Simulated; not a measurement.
`FC(F)(F)C[O][AlH2]`. Total charge 0; spin multiplicity 1.

```xyz
11

F     0.826   -0.323   -1.953
C     0.479    0.526   -0.999
F     0.753    1.754   -1.405
F     1.341    0.261    0.066
C    -0.942    0.344   -0.496
O    -0.999   -0.782    0.296
Al    0.197   -0.991    1.538
H    -1.210    1.269    0.036
H    -1.593    0.254   -1.373
H     0.918   -2.392    1.589
H     0.229    0.080    2.701
```

(1) List the harmonic frequencies (cm⁻¹, unscaled) at PBE0-D4/def2-TZVP. (An estimate is asked.)

(2) Is this a minimum?

(3) Give the ideal-gas thermochemistry at 298.15 K and 1 bar (rigid rotor, harmonic oscillator; point group C1, symmetry number 1).

(4) And at 400, 500, 600, 800 and 1000 K?

Results:

(1) The calculation gave: 71, 98, 157, 296, 315, 370, 440, 520, 534, 558, 632, 680, 703, 784, 812, 966, 1116, 1197, 1238, 1285, 1332, 1426, 1493, 1940, 1965, 3008, 3077.

(2) Yes, all 27 modes are real.

(3) Zero-point energy 161.6 kJ/mol; H(298) − E = 184.2 kJ/mol; entropy 363.0 J/(mol·K), of which translation 169.4, rotation 116.6, vibration 77.0; G(298) − E = 76.0 kJ/mol. Modes under 100 cm⁻¹ are hindered rotations or soft bends, so the harmonic entropy is rough.

(4) 
| T (K) | H − E (kJ/mol) | S (J/mol/K) | G − E (kJ/mol) |
| --- | --- | --- | --- |
| 400 | 197.9 | 402.3 | 37.0 |
| 500 | 213.5 | 437.1 | -5.0 |
| 600 | 230.9 | 468.6 | -50.3 |
| 800 | 269.3 | 523.8 | -149.7 |
| 1000 | 311.3 | 570.6 | -259.3 |

Wall times of runs on this molecule (11 atoms): PBE0-D4/def2-TZVP relaxation, 61 s; PBE0-D4/def2-TZVP vibrational analysis, 4.2 min. They ran on 4 threads of Arm Neoverse V1. The hosts were shared, and the program was a development build.
